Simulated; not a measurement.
Reactions of `C[SiH](O)[SiH](O)F`.

Isolated molecules relaxed with PBE0-D4/def2-TZVP; ΔE leaves out vibrations. CCSD(T)/CBS is the MP2 limit (def2-TZVPP, def2-QZVPP) plus CCSD(T) − MP2 in def2-TZVPP, frozen cores. This one scheme is used for every species. DFT in def2-TZVPP. def2 core potentials past Kr. For Cd outer-core shells are correlated without core-valence functions, which leaves a few kJ/mol of doubt a bond. Each species was taken in one conformer, which may not be the lowest.

| reaction | PBE-D4 (eV) | ωB97X-V (eV) |
| --- | --- | --- |
| `C[Si@H](O)[Si@H](O)F` + `C[S][Cd][Cl]` → `C[Si@@H](O)[Si@H](O)Cl` + `C[S][Cd][F]` | 1.13 | 1.27 |
| `C[Si@H](O)[Si@H](O)F` + HCl → `O[Si@H](Cl)[Si@@H](O)F` + CH₄ | -1.14 | -1.14 |
| `C[Si@H](O)[Si@H](O)F` + `CCNC` → `CN[SiH](C)O` + `CC[SiH](O)F` | -1.31 | -1.46 |
| `C[Si@H](O)[Si@H](O)F` + CH₃NH₂ → `CN[SiH](C)O` + `O[SiH2]F` | -0.68 | -0.86 |
| `C[Si@H](O)[Si@H](O)F` + `N[SiH](O)Cl` → `O[Si@H](F)N[Si@H](O)Cl` + `C[SiH2]O` | -0.86 | -1.04 |
| `C[Si@H](O)[Si@H](O)F` + `C[SiH](N)O` → `C[Si@H](O)N[Si@@H](O)F` + `C[SiH2]O` | -0.89 | -1.09 |
| `C[Si@H](O)[Si@H](O)F` → `C[SiH](O)F` + `O[SiH]` | 1.77 | 1.79 |
| `C[Si@H](O)[Si@H](O)F` → `O[SiH](O)F` + `C[SiH]` | 2.11 | 2.09 |
| `C[Si@H](O)[Si@H](O)F` + `C=C(O)BF` → `C[SiH](O)[Si](O)(F)F` + `BC(=C)O` | -0.15 | -0.21 |
| `C[Si@H](O)[Si@H](O)F` → `C[SiH](O)O` + `F[SiH]` | 2.00 | 2.00 |

Problem. Give the CCSD(T)/CBS values in the same order. (An estimate is asked.)

Solution. The program gave: 1.31, -1.14, -1.54, -0.92, -1.10, -1.14, 1.66, 1.93, -0.27, 1.88 eV.

Largest T1 diagnostic: 0.016, for `O[SiH]`.

Wall-clock times of runs on species here (2 to 15 atoms): PBE0-D4/def2-TZVPP single point (26 runs), 0.2 to 15 s each on 2 to 4 threads, plus one NVIDIA H100 GPU for 4 of the runs; PBE0-D4/def2-TZVP vibrational analysis (22 runs), 1.5 s to 6.5 min each on 2 to 4 threads, plus one NVIDIA H100 GPU for one of the runs. They ran on various AMD EPYC, Arm Neoverse and Intel Xeon processors (where recorded). Some hosts and some GPUs were shared, and the program was a development build.
